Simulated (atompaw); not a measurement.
# u(r) = r·R(r): atom against pseudo-atom (astatine)

Columns: radius, all-electron u(r) and pseudo u(r) of the 6s shell (level -19.37 eV) of astatine in the configuration [Xe] 4f14 5d10 6s2 6p5; PBE, scalar-relativistic, PAW (atompaw) scheme, atompaw 4.2.0.5.

```json
{"r (bohr)": "0.085", "all-electron": "-0.0916", "pseudo": "0.0615"}
{"r (bohr)": "0.169", "all-electron": "-0.0718", "pseudo": "0.1223"}
{"r (bohr)": "0.254", "all-electron": "0.2659", "pseudo": "0.1837"}
{"r (bohr)": "0.338", "all-electron": "0.2244", "pseudo": "0.2440"}
{"r (bohr)": "0.423", "all-electron": "-0.0432", "pseudo": "0.3047"}
{"r (bohr)": "0.508", "all-electron": "-0.2962", "pseudo": "0.3647"}
{"r (bohr)": "0.592", "all-electron": "-0.4267", "pseudo": "0.4231"}
{"r (bohr)": "0.677", "all-electron": "-0.4288", "pseudo": "0.4808"}
{"r (bohr)": "0.762", "all-electron": "-0.3318", "pseudo": "0.5366"}
{"r (bohr)": "0.846", "all-electron": "-0.1779", "pseudo": "0.5895"}
{"r (bohr)": "0.931", "all-electron": "0.0028", "pseudo": "0.6400"}
{"r (bohr)": "1.015", "all-electron": "0.1819", "pseudo": "0.6863"}
{"r (bohr)": "1.100", "all-electron": "0.3484", "pseudo": "0.7290"}
{"r (bohr)": "1.185", "all-electron": "0.4917", "pseudo": "0.7665"}
{"r (bohr)": "1.269", "all-electron": "0.6074", "pseudo": "0.7981"}
{"r (bohr)": "1.354", "all-electron": "0.6983", "pseudo": "0.8237"}
{"r (bohr)": "1.438", "all-electron": "0.7638", "pseudo": "0.8424"}
{"r (bohr)": "1.523", "all-electron": "0.8083", "pseudo": "0.8542"}
{"r (bohr)": "1.608", "all-electron": "0.8339", "pseudo": "0.8587"}
{"r (bohr)": "1.692", "all-electron": "0.8437", "pseudo": "0.8559"}
{"r (bohr)": "1.777", "all-electron": "0.8408", "pseudo": "0.8460"}
{"r (bohr)": "1.862", "all-electron": "0.8276", "pseudo": "0.8294"}
{"r (bohr)": "1.946", "all-electron": "0.8066", "pseudo": "0.8071"}
{"r (bohr)": "2.031", "all-electron": "0.7793", "pseudo": "0.7794"}
{"r (bohr)": "2.115", "all-electron": "0.7480", "pseudo": "0.7480"}
{"r (bohr)": "2.200", "all-electron": "0.7133", "pseudo": "0.7133"}
```

(1) How many radial nodes do the two functions have?

(2) Is the pseudo-wave norm-conserving?

## Answers

(1) The all-electron 6s function has n − l − 1 = 5 (the table is too coarse to show those close to the nucleus); the pseudo-wave has 0, since the states of the same l below it are removed with the core.

(2) No, it belongs to a PAW set: the norm inside the radius is not constrained, and the difference is carried by the augmentation charge.

Timing: the atompaw run behind this took 6.9 s on one thread (processor not recorded).
